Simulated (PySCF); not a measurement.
# Heavy-atom effects in Au(SPMe3)(SiH3) (C[P+](C)(C)[S-]->[Au][SiH3], C$_{3}$H$_{12}$AuPSSi)

Bonds: Au1-S2, Au1-Si16, S2-P3, P3-C4, P3-C5, P3-C6. C4 carries H7, H8, H9; C5 carries H10, H11, H12; C6 carries H13, H14, H15; Si16 carries H17, H18, H19.

[PySCF 2.14.0: GIAO shieldings; PBE0/pcSseg-1 (x2c-TZVPall-2c with s functions decontracted on Au, pcSseg-1 with s functions decontracted on S, pcSseg-1 with s functions decontracted on Si, pcSseg-1 with s functions decontracted on P), gas phase, finite nuclei, PBE0-D3(BJ)/def2-SVP geometry]

Equivalent atoms are averaged.

Isotropic shieldings, spin-free X2C:
```csv
atoms,σ (ppm)
Au1,7281
S2,640.1
P3,296.7
Si16,462.4
C4/C5/C6,158.9
H7/H8/H9/H10/H11/H12/H13/H14/H15,29.49
H17/H18/H19,27.91
```

(1) What does spin–orbit coupling add to each value?

(2) How much does spin–orbit coupling lower the total energy, and what happens to the HOMO–LUMO gap?

## Answers

(1) 
```json
{"atoms": "Au1", "place against the nearest atom past Zn": "itself", "spin change": "+3943", "σ, full (ppm)": "11224"}
{"atoms": "S2", "place against the nearest atom past Zn": "bonded", "spin change": "+6.6", "σ, full (ppm)": "646.6"}
{"atoms": "P3", "place against the nearest atom past Zn": "2 bonds away", "spin change": "+24.6", "σ, full (ppm)": "321.3"}
{"atoms": "Si16", "place against the nearest atom past Zn": "bonded", "spin change": "+13.9", "σ, full (ppm)": "476.3"}
{"atoms": "C4/C5/C6", "place against the nearest atom past Zn": "3 bonds away", "spin change": "+1.8", "σ, full (ppm)": "160.6"}
{"atoms": "H7/H8/H9/H10/H11/H12/H13/H14/H15", "place against the nearest atom past Zn": "4 bonds away", "spin change": "+0.01", "σ, full (ppm)": "29.51"}
{"atoms": "H17/H18/H19", "place against the nearest atom past Zn": "2 bonds away", "spin change": "-0.64", "σ, full (ppm)": "27.27"}
```

Spin change: spin–orbit X2C less spin-free X2C; at a heavy nucleus it also holds the spin-dependent field terms, which shield all compounds of the element alike (a few ppm at F already). Among H and C the largest spin change is at C4/C5/C6 (3 bonds away): shielded by 1.8 ppm, so its chemical shift falls against a spin-free estimate.

(2) With screened-nuclear spin–orbit coupling the energy falls by 512.4 eV, nearly all of it in the cores of the heavy atoms; the gap goes from 6.15 to 6.09 eV.

Cost: of two timed runs behind this (inputs of 19 atoms), the shorter took 4.2 min of wall time and the longer 17 min, on one thread of Arm Neoverse V2. The hosts were shared with other jobs, which can slow a run.
